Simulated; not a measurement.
Reactions of CH₄BFOS (`FBOCS`).

Calculated with an electronic-structure code (gas phase, PBE0-D4/def2-TZVP geometries, no zero-point term in ΔE). CCSD(T)/CBS adds triple-zeta CCSD(T) − MP2 to the extrapolated MP2 energy (def2 sets, frozen cores). This one scheme is used for every species. Functionals use def2-TZVPP. Each species was taken in one conformer, which may not be the lowest.

```csv
reaction,CCSD(T)/CBS(def2) (kcal/mol)
`FBOCS` → `OCB(F)S`,7.5
`FBOCS` + silanol → `[SiH3]OCS` + `OBF`,0.3
`FBOCS` + `O[SiH2]O` → `O[SiH2]OCS` + `OBF`,?
`FBOCS` + H–F → `FBOCF` + H₂S,3.7
```

Question: Fill in the missing values. (Best estimate.)

Answer: the program gave: `FBOCS` + `O[SiH2]O` → `O[SiH2]OCS` + `OBF`: -1.9 kcal/mol.

Largest T1 diagnostic: 0.013, for `FBOCS`.

Wall times of runs on species here: CCSD(T)/def2-TZVPP single point (10 runs), 0.25 s to 3.1 min each. They ran on 2 to 4 threads of various Arm Neoverse and Intel Xeon processors (where recorded). Some shared hosts; development build.
